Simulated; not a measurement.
Reaction (formal exchange of groups at the Si–O bond): `O=CO[SiH2][SiH3]` + `[CH3][GaH2]` → `[SiH3][SiH2][CH2][GaH2]` + `O=CO`

Program: an electronic-structure code. Geometries: PBE0-D4/def2-TZVP. ΔE: electronic, gas phase. CBS: MP2 limit from def2 TZ/QZ plus the TZ coupled-cluster correction, frozen cores. This one scheme is used for every species. Functionals use def2-TZVPP. For Ga outer-core shells are correlated without core-valence functions, which leaves a few kJ/mol of doubt a bond. Scalar relativity is left out up to krypton. One conformer a species, not always the lowest.

CCSD(T)/CBS gives +15.6 kcal/mol.

(1) Another level gave +16.3 kcal/mol. Which?
A. PBE-D4/def2-TZVPP
B. ωB97X-V/def2-TZVPP
C. r2SCAN-D4/def2-TZVPP
D. HF/def2-TZVPP

Largest T1 diagnostic among the species: 0.016.

Results:

(1) B. ωB97X-V 16.3, PBE-D4 13.0, HF/def2-TZVPP 19.3, r2SCAN-D4 15.3 kcal/mol.

In def2-TZVPP, CCSD(T) changes the Hartree–Fock value by −3.8 kcal/mol (the triples alone add −0.4 kcal/mol) and MP2 changes it by −3.9 kcal/mol.

CCSD(T)/CBS has its own doubt, a few kJ/mol and more with outer-core shells, so smaller differences from it don't rank the levels.

Wall-clock times of runs on species here (5 to 13 atoms): PBE-D4/def2-TZVPP single point (4 runs), 1.4 to 3.6 s each; CCSD(T)/def2-TZVPP single point (4 runs), 11 s to 5.2 min each. They ran on 2 to 4 threads of AMD EPYC or Arm Neoverse V1 (where recorded). Some hosts were shared, so the times are rough. The program was a development build.
